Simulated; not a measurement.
All-electron atom: Es2+ in [Xe] 4f14 5d10 5f11 6s1 6p6 7s1 (not the ground configuration). Calculated with a radial shooting solver on a logarithmic mesh with Libxc functionals: scalar-relativistic Kohn-Sham, SCAN, spin-unpolarised, spherical densities, finite nucleus; meta-GGA in the generalised Kohn-Sham scheme; Fermi nuclear charge, rms radius 5.85 fm (estimated from 0.836 A^(1/3) + 0.57 fm).

Normalised radial functions P(r) = r R(r), r in bohr:

r,5d
0.001513,0.0001
0.001775,0.0002
0.002067,0.0003
0.002425,0.0004
0.002846,0.0006
0.003313,0.0009
0.003888,0.0014
0.004527,0.0021
0.005312,0.0032
0.006234,0.0048
0.007257,0.0070
0.008516,0.0105
0.009914,0.0154
0.01163,0.0227
0.01365,0.0334
0.01589,0.0477
0.01865,0.0687
0.02171,0.0958
0.02548,0.1336
0.0299,0.1826
0.03481,0.2402
0.04085,0.3112
0.04756,0.3850
0.05581,0.4613
0.06549,0.5222
0.07625,0.5482
0.08948,0.5204
0.105,0.4163
0.1222,0.2373
0.1434,-0.0259
0.167,-0.3129
0.196,-0.5876
0.23,-0.7530
0.2677,-0.7397
0.3142,-0.5115
0.3658,-0.1136
0.4292,0.4080
0.5037,0.9004
0.5864,1.2301
0.6881,1.3536
0.8011,1.2616
0.9401,1.0152
1.103,0.7149
1.284,0.4527
1.507,0.2432
1.755,0.1172
2.059,0.0471
2.416,0.0159
2.813,0.0046
3.301,0.0010
3.843,0.0002
4.51,0.0000
5.292,0.0000
6.161,0.0000
7.23,0.0000
8.417,0.0000
9.877,0.0000

5d: eigenvalue -153.98 eV, 2 radial nodes at r = 0.141, 0.379 bohr, <r> = 0.757 bohr, 90 % of the charge inside 1.10 bohr.

The run behind this needed 0.87 s of wall time on one thread (processor not recorded).
